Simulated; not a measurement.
Species: the francium ion Fr39+. Configuration: [Kr] 4d10 4f2 (the NIST ground configuration).

Calculated with a radial shooting solver on a logarithmic mesh with Libxc functionals: non-relativistic Kohn-Sham, LB94 model potential, spin-polarised, spherical densities, point nucleus; open shells are filled with parallel spins first (spin-orbit coupling, left out, can overturn this in heavy ions); relativity is left out, which matters for an element this heavy.

Energy parts (eV):
kinetic: 588113.39
electron-nucleus: -1315293.92
Hartree: 148637.29
(The LB94 potential has no energy functional, so no total or exchange-correlation energy is given.)

Orbitals (lengths in bohr, moments of r in powers of bohr; r(90%) holds 90 % of the orbital's charge):
| orbital | occ. | eigenvalue (eV) | <1/r> | r(90%) |
|---|---|---|---|---|
| 1s up | 1 | -91224.58 | 86.48 | 0.0309 |
| 1s down | 1 | -91224.58 | 86.48 | 0.0309 |
| 2s up | 1 | -16958.01 | 20.45 | 0.112 |
| 2s down | 1 | -16958.18 | 20.45 | 0.112 |
| 2p up | 3 | -16433.00 | 20.51 | 0.0991 |
| 2p down | 3 | -16433.12 | 20.51 | 0.0991 |
| 3s up | 1 | -5368.073 | 8.072 | 0.263 |
| 3s down | 1 | -5367.208 | 8.076 | 0.263 |
| 3p up | 3 | -5116.986 | 8.034 | 0.255 |
| 3p down | 3 | -5116.324 | 8.037 | 0.254 |
| 3d up | 5 | -4647.879 | 7.962 | 0.229 |
| 3d down | 5 | -4647.642 | 7.964 | 0.229 |
| 4s up | 1 | -2317.422 | 3.862 | 0.521 |
| 4s down | 1 | -2313.464 | 3.858 | 0.521 |
| 4p up | 3 | -2203.180 | 3.808 | 0.522 |
| 4p down | 3 | -2199.173 | 3.804 | 0.522 |
| 4d up | 5 | -1995.183 | 3.704 | 0.518 |
| 4d down | 5 | -1991.080 | 3.701 | 0.519 |
| 4f up | 2 | -1728.772 | 3.538 | 0.489 |
| 4f down | 0 | -1724.915 | 3.539 | 0.490 |

The highest occupied level is 4f up at -1728.8 eV. Spin moment in Bohr magnetons: 2. The electron density at the nucleus is 4.744e+05 e/bohr^3. Summed over all electrons, <r^2> = 3.478 bohr^2, which gives a Langevin (diamagnetic) susceptibility term of -2.75 x 10^-6 cm^3/mol. For comparison, the ionisation energy in NIST's Atomic Spectra Database is 1740 eV (theoretical). In exact Kohn-Sham theory the highest level is minus the ionisation energy, but local and semilocal functionals leave it too shallow, through self-interaction and a potential that decays too fast; potentials with the right tail come closer. The spin density at the nucleus is -0.128 e/bohr^3 (1s 0.013, 2s 0.310, 3s -4.928, 4s 4.476).

Cost: the calculation behind this took 0.27 s on one thread (processor not recorded).
